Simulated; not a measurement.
Isoelectronic series with 71 electrons, all held in the configuration [Xe] 4f14 5d1 6s2, which need not be the ground one along the series. Method: Dirac Kohn-Sham, LDA (Slater exchange, Perdew-Wang correlation), spin-unpolarised, spherical densities, finite nucleus; open shells are shared between the two j in proportion to 2j + 1; Fermi nuclear charge, rms radius of each element as measured or else 0.836 A^(1/3) + 0.57 fm; computed with a radial shooting solver on a logarithmic mesh with Libxc functionals. Total energies (hartree) and mean radii <r> (bohr):

Lu: E (hartree) -14570.3571; 5d5/2 2.948; 5d3/2 2.781; 6s1/2 3.612; 4f7/2 0.7327
Au8+: E (hartree) -19014.4077; 5d5/2 1.220; 5d3/2 1.195; 6s1/2 1.806; 4f7/2 0.4960
Fr16+: E (hartree) -24216.2278; 5d5/2 0.8974; 5d3/2 0.8790; 6s1/2 1.308; 4f7/2 0.3935
Am24+: E (hartree) -30254.1522; 5d5/2 0.7234; 5d3/2 0.7070; 6s1/2 1.037; 4f7/2 0.3300
Lr32+: E (hartree) -37244.4804; 5d5/2 0.6099; 5d3/2 0.5943; 6s1/2 0.8582; 4f7/2 0.2855
Rg40+: E (hartree) -45357.0201; 5d5/2 0.5287; 5d3/2 0.5134; 6s1/2 0.7283; 4f7/2 0.2522

5d5/2 drops below 6s1/2 between Lu and Au8+. 5d3/2 drops below 6s1/2 between Lu and Au8+.

Run times: 6 timed runs behind this needed 0.13 to 2.8 s of wall time each (median 0.14 s), on one thread of Arm Neoverse V2. The hosts were shared with other jobs.
